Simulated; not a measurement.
Reactions of C₂H₄BClO₂, SMILES `OC=CB(O)Cl`.

Program: an electronic-structure code. Geometries: PBE0-D4/def2-TZVP. ΔE: electronic, gas phase. CBS: MP2 limit from def2 TZ/QZ plus the TZ coupled-cluster correction, frozen cores. This one scheme is used for every species. Double bonds are as drawn, so ΔE can hold a change between cis and trans. Functionals use def2-TZVPP. Each species was taken in one conformer, which may not be the lowest.

| reaction | B2PLYP (kJ/mol) | HF/CBS(def2) (kJ/mol) | r2SCAN-D4 (kJ/mol) | ωB97X-V (kJ/mol) |
| --- | --- | --- | --- | --- |
| `O/C=C/B(O)Cl` + `CB[SiH2]C` → `C[SiH2]B(O)Cl` + `CB/C=C/O` | -2 | 7 | -1 | 0 |
| `O/C=C/B(O)Cl` + H–F → `O/C=C\F` + `OBCl` | 118 | 107 | 121 | 113 |
| `O/C=C/B(O)Cl` + `CC(C)O[SiH2]Cl` → `CC(C)OB(O)Cl` + `O/C=C/[SiH2]Cl` | 7 | 9 | 7 | 5 |
| `O/C=C/B(O)Cl` + `C=C` → `C=C/C=C\O` + `OBCl` | 45 | 53 | 44 | 49 |
| `O/C=C/B(O)Cl` + `[AlH2][SiH3]` → `OB([SiH3])Cl` + `O/C=[CH]\[AlH2]` | 34 | 44 | 36 | 35 |

(1) Give the CCSD(T)/CBS values in the same order. (Best estimate.)

Largest T1 diagnostic: 0.013, for `OB([SiH3])Cl`.

Answers

(1) The program gave: -2, 127, 5, 46, 33 kJ/mol.

Wall times of runs on species here: PBE0-D4/def2-TZVP vibrational analysis (9 runs), 1.2 s to 2.9 min each. They ran on 2 to 4 threads of various AMD EPYC, Arm Neoverse and Intel Xeon processors (where recorded). Some shared hosts; development build.
